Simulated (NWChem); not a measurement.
CH7InO; SMILES of its parts O.[CH3][InH2]

```xyz
10

In    -0.3593     0.1539    -0.0002
H     -1.1805    -0.2183     1.5027
H     -1.1925    -0.2254    -1.4939
C      1.3563     1.4810    -0.0018
H      1.0236     2.5242     0.1164
H      1.9162     1.4057    -0.9452
H      2.0315     1.2448     0.8340
O      0.7467    -2.0151    -0.0019
H      0.4651    -2.5110     0.7770
H      0.4285    -2.5254    -0.7570
```
Atoms are numbered in this order, from 1.

Results from NWChem. Medium grid unless said otherwise, to which SCAN and Minnesota functionals are sensitive. Geometry: optimised at PBE0/def2-SVP. def2 effective core potentials on In; no spin-orbit coupling. Hybrids' shares of exact exchange are those that their runs print; pure functionals count as 0. The functionals differ in more than this share.

```
row                                   share of exact exchange  orbital gap (eV)
------------------------------------  -----------------------  ----------------
PBE/def2-SVP                                             0.00              4.61
LDA (Slater exchange, VWN5)/def2-SVP                     0.00              4.55
B3LYP/def2-SVP                                           0.20              6.05
PW6B95/def2-SVP                                          0.28              6.61
MN15/def2-SVP                                            0.44          withheld
M06-2X/def2-SVP                                          0.54              8.20
M05-2X/def2-SVP                                          0.56              8.55
```

Problem. Fit a straight line of the last column on the one before it, predict the withheld value, and compare with the run.

Solution. 
1. Means of the 6 shown rows: x = 0.263, y = 6.428. Slope Σ(x − x̄)(y − ȳ)/Σ(x − x̄)² = 2.120/0.3075 = 6.894; intercept 4.613.
2. The shown rows scatter about the line by 0.078 (root mean square); the largest residual is -0.14, at M06-2X/def2-SVP.
3. At x = 0.44 (MN15/def2-SVP; inside the shown range) the line gives 7.65.
4. The run gives 7.83, +0.18 from the line, 2.3 times the scatter.
